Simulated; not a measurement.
Problem. These are the eigenvalues of the occupied orbitals of an atom or ion with whole-number occupations (Ry). Calculated with a radial shooting solver on a logarithmic mesh with Libxc functionals: scalar-relativistic Kohn-Sham, PBE, spin-polarised, spherical densities, finite nucleus; Fermi nuclear charge, rms radius of each element as measured or else 0.836 A^(1/3) + 0.57 fm.

1s up: -8526.702
1s down: -8526.698
2s up: -1600.062
2s down: -1600.060
2p up: -1331.528
2p down: -1331.524
3s up: -409.1899
3s down: -409.1874
3p up: -334.5908
3p down: -334.5880
3d up: -269.6112
3d down: -269.6086
4s up: -109.3560
4s down: -109.3519
4p up: -84.96293
4p down: -84.95865
4d up: -60.33410
4d down: -60.32940
4f up: -34.24111
4f down: -34.23622
5s up: -29.50493
5s down: -29.49463
5p up: -21.91618
5p down: -21.90623
5d up: -13.85654
5d down: -13.84146
6s up: -9.50196
6s down: -9.43701
6p up: -7.35397
6p down: -7.28110

Which element is it, and in what charge state? The configuration may be excited. Open shells, if any, are filled with parallel spins first.

Solution. Z = 92, uranium, charge +7: U7+ in [Hg] 6p5. The list shows which subshells hold electrons but not how many an open one holds; the 1s level, -4263.4 hartree, gives Z - s = 92.3 by -(Z - s)^2/2, which with screening and relativity narrows Z to a few neighbours, and the depths of the outer levels then fix element, charge and occupations together.

The run behind this took 0.37 s (wall time) on one thread (processor not recorded).
